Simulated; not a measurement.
Q: Isoelectronic series with 1 electrons, all held in the configuration 1s1, which need not be the ground one along the series. Calculated with a radial shooting solver on a logarithmic mesh with Libxc functionals: scalar-relativistic Kohn-Sham, LDA (Slater exchange, Perdew-Wang correlation), spin-polarised, spherical densities, finite nucleus; open shells are filled with parallel spins first (spin-orbit coupling, left out, can overturn this in heavy ions); Fermi nuclear charge, rms radius of each element as measured or else 0.836 A^(1/3) + 0.57 fm. Total energies (hartree) and orbital eigenvalues (eV):

ion     E (hartree)      1s up
H          -0.47872    -7.3204
F8+       -40.19297  -1039.429
Cl16+    -144.35979  -3824.893
As32+    -551.20229  -14794.72
Nb40+    -858.38263  -23100.79
In48+   -1239.29477  -33410.95
La56+    -1698.8438  -45858.03
Tb64+    -2243.5212  -60617.78
Ta72+    -2881.8976  -77922.33
Tl80+    -3625.5448  -98085.01
Ac88+    -4490.0214  -121527.1
Bk96+    -5497.1744  -148839.9
Db104+   -6678.0511  -180863.3

Estimate the row of Mn24+.

A: E (hartree) -314.08544; 1s up -8393.509.

Time and hardware: 14 timed runs behind this needed 0.02 to 0.04 s of wall time each (median 0.03 s), on one thread (processor not recorded).
